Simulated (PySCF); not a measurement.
Work out the structure from these simulated measurements.

Formula: C4H7B.

- NMR, other nuclei: isotropic shieldings of nuclei other than C and H, by class: 9 (1 B) ppm [GIAO PBE0/pcSseg-1]
- 13C NMR: chemical shifts (computed TMS as zero) by class: 83.8 (1 C), 79.2 (1 C), 24.5 (1 C), 4.8 (1 C) ppm [GIAO PBE0/pcSseg-1]
- Dipole: 0.50 D [PBE0/pcSseg-1]
- Rotational structure: rotational constants A, B, C: 23.493, 2.094, 1.969 GHz [PBE0-D3(BJ)/def2-SVP]
- Couplings: largest of the computed one-bond spin–spin couplings (means over like bonds): 13C–13C +202.6, 11B–1H +139.6 (×2), 13C–1H +137.1 (×3), 13C–1H +121.9 (×2), 13C–13C +80.7, 13C–13C +79.0, 13C–11B +49.2 Hz [B3LYP/pcJ-1, spin–dipole term left out for some pairs]
- 1H NMR: chemical shifts (computed TMS as zero) by class: 7.67 (2 H), 2.61 (2 H), 1.86 (3 H) ppm [GIAO PBE0/pcSseg-1]

Electronic properties: PySCF, gas phase, density fitting. Levels stand in brackets. One conformer (not necessarily the lowest) at the PBE0-D3(BJ)/def2-SVP geometry, without solvent, vibrations or thermal averaging. NMR values are class means; diastereotopic atoms form classes of their own.

Task: Propose a structure and show how it fits.

Result: Numbering: `[BH2:1][CH2:2][C:3]#[C:4][CH3:5]`. 4 carbons fall into 4 classes; from least to most shielded: alkyne carbon [C3] (83.8 ppm), alkyne carbon [C4] (79.2 ppm), sp3 carbon bound to boron [C2] (24.5 ppm), propargylic carbon [C5] (4.8 ppm). Hydrogen classes from least to most shielded: 2 H on a three-coordinate boron, B1 (7.67 ppm), 2 H on an sp3 carbon bound to boron, C2 (2.61 ppm), 3 H on a propargylic carbon, C5 (1.86 ppm). The other shieldings belong to: 9 ppm, three-coordinate boron [B1]. The couplings run between: +202.6 Hz, alkyne carbon [C3] and alkyne carbon [C4]; +139.6 Hz, three-coordinate boron [B1] and its hydrogen (with 1 like pair); +137.1 Hz, propargylic carbon [C5] and its hydrogen (with 2 like pairs); +121.9 Hz, sp3 carbon bound to boron [C2] and its hydrogen (with 1 like pair); +80.7 Hz, sp3 carbon bound to boron [C2] and alkyne carbon [C3]; +79.0 Hz, alkyne carbon [C4] and propargylic carbon [C5]; +49.2 Hz, sp3 carbon bound to boron [C2] and three-coordinate boron [B1]. By its constants the optimised geometry is an asymmetric top. Structure: `BCC#CC`. Computed isomers that give other values at the same levels: `CBC#CC` (13C chemical shifts (computed TMS as zero) by class: 144.1 (1 C), 99.4 (1 C), 16.6 (1 C), 7.6 (1 C) ppm); `B[C@@H]1CC1=C` (13C chemical shifts (computed TMS as zero) by class: 141.3 (1 C), 114.6 (1 C), 28.2 (1 C), 19.1 (1 C) ppm); `B[C@H]1[C@H]2C[C@@H]12` (13C chemical shifts (computed TMS as zero) by class: 44.1 (1 C), 28.5 (1 C), 10.1 (2 C) ppm). The assignments are read from this structure; whether some other isomer fits the data as well wasn't checked.

Wall-clock times with 12 atoms in the input: PBE0-D3(BJ)/def2-SVP geometry optimisation, 9.4 s; PBE0/pcSseg-1 NMR shielding (4 runs), 6.5 to 13 s each; B3LYP/pcJ-1 indirect spin-spin coupling, 15 s. They ran on one thread of Arm Neoverse N1 (where recorded). This isn't a like-for-like benchmark. Some hosts were shared with other jobs.
